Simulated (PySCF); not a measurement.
Intended: H2BeO2, singlet, geometry from GFN2-xTB (such geometries of metal compounds can be far from the true shape), PySCF with WB97X/def2-SVP.

PySCF was given this input:
```python
from pyscf import gto, scf, dft

mol = gto.M(
    atom='''
Be    0.000984   -0.012223   -0.002060
O     1.016366    0.231914   -0.911399
H     1.700050    0.445902   -1.518987
O    -1.015826   -0.238629    0.910267
H    -1.708308   -0.343285    1.536281
''',
    basis='def2-svp',
    charge=0,
    spin=0,
    verbose=4,
)

mf = dft.RKS(mol)
mf.xc = 'wb97x'
mf.omega = 0
mf.kernel()
```

Output, abridged:

```
PySCF version 2.14.0

[INPUT] verbose = 4
[INPUT] num. atoms = 5
[INPUT] num. electrons = 22
[INPUT] charge = 0
[INPUT] spin (= nelec alpha-beta = 2S) = 0
[INPUT] symmetry False subgroup None
[INPUT] Mole.unit = angstrom
[INPUT] Symbol           X                Y                Z      unit          X                Y                Z       unit  Magmom
[INPUT]  1 Be     0.000984000000  -0.012223000000  -0.002060000000 AA    0.001859490507  -0.023098122421  -0.003892835817 Bohr   0.0
[INPUT]  2 O      1.016366000000   0.231914000000  -0.911399000000 AA    1.920653382320   0.438253944452  -1.722294500202 Bohr   0.0
[INPUT]  3 H      1.700050000000   0.445902000000  -1.518987000000 AA    3.212628898067   0.842632658396  -2.870469416775 Bohr   0.0
[INPUT]  4 O     -1.015826000000  -0.238629000000   0.910267000000 AA   -1.919632930212  -0.450943455379   1.720155330229 Bohr   0.0
[INPUT]  5 H     -1.708308000000  -0.343285000000   1.536281000000 AA   -3.228234256403  -0.648714632671   2.903150340373 Bohr   0.0

nuclear repulsion = 49.9198723506761
number of shells = 23
number of NR pGTOs = 81
number of NR cGTOs = 47
basis = def2-svp
ecp = {}

******** <class 'pyscf.dft.rks.RKS'> ********
method = RKS
initial guess = minao
damping factor = 0
level_shift factor = 0
DIIS = <class 'pyscf.scf.diis.CDIIS'>
diis_start_cycle = 1
diis_space = 8
diis_damp = 0
SCF conv_tol = 1e-09
SCF conv_tol_grad = None
SCF max_cycles = 50
direct_scf = True
direct_scf_tol = 1e-13
XC library pyscf.dft.libxc version 7.1.2
    S. Lehtola, C. Steigemann, M. J. T. Oliveira, and M. A. L. Marques,  SoftwareX 7, 1–5 (2018)
XC functionals = wb97x
    J.-D. Chai and M. Head-Gordon,  J. Chem. Phys. 128, 084106 (2008)
radial grids:
    Treutler-Ahlrichs [JCP 102, 346 (1995); DOI:10.1063/1.469408] (M4) radial grids

becke partition: Becke, JCP 88, 2547 (1988); DOI:10.1063/1.454033
pruning grids: <function nwchem_prune>
grids dens level: 3
symmetrized grids: False
atomic radii adjust function: <function treutler_atomic_radii_adjust>
small_rho_cutoff = 0
Set gradient conv threshold to 3.16228e-05
Initial guess from minao.
tot grids = 61504
init E= -180.094453492854
  HOMO = -1.02777854470854  LUMO = -0.219851077329862  gap/eV = 21.98483
cycle= 1 E= -180.463578204042  delta_E= -0.369  |g|= 1.16  |ddm|= 2.73
  HOMO = -0.54866416460194  LUMO = 0.106414524687557  gap/eV = 17.82560
cycle= 2 E= -180.701485147149  delta_E= -0.238  |g|= 0.416  |ddm|= 1.13
  HOMO = -0.740828358875023  LUMO = 0.0812973532342154  gap/eV = 22.37118
cycle= 3 E= -180.734157379107  delta_E= -0.0327  |g|= 0.0353  |ddm|= 0.282
  HOMO = -0.737315921992203  LUMO = 0.0830268789928885  gap/eV = 22.32266
cycle= 4 E= -180.734582833966  delta_E= -0.000425  |g|= 0.005  |ddm|= 0.0552
  HOMO = -0.736830647936821  LUMO = 0.08298760386048  gap/eV = 22.30839
cycle= 5 E= -180.734593163371  delta_E= -1.03e-05  |g|= 0.00095  |ddm|= 0.00694
  HOMO = -0.737146299804212  LUMO = 0.0828697334049577  gap/eV = 22.31377
cycle= 6 E= -180.734593613976  delta_E= -4.51e-07  |g|= 0.00018  |ddm|= 0.00145
  HOMO = -0.73719616051066  LUMO = 0.0828545996639782  gap/eV = 22.31472
cycle= 7 E= -180.734593630078  delta_E= -1.61e-08  |g|= 3.98e-05  |ddm|= 0.000291
  HOMO = -0.737194378601978  LUMO = 0.082854484650202  gap/eV = 22.31467
cycle= 8 E= -180.734593630787  delta_E= -7.09e-10  |g|= 4.87e-06  |ddm|= 6.19e-05
  HOMO = -0.737194468043268  LUMO = 0.0828548617142744  gap/eV = 22.31468
Extra cycle  E= -180.734593630794  delta_E= -7.08e-12  |g|= 1.58e-06  |ddm|= 5.19e-06
converged SCF energy = -180.734593630794
```

Why isn't this the intended calculation, and what should change?

mf.omega = 0 was set on a range-separated functional. The run ends without an error, but with the wrong result: -180.73459 Eh against -166.33500 Eh for the correct input (-14.40 Eh). Mend: drop the line.
```diff
 mf.xc = 'wb97x'
-mf.omega = 0
 mf.kernel()
```
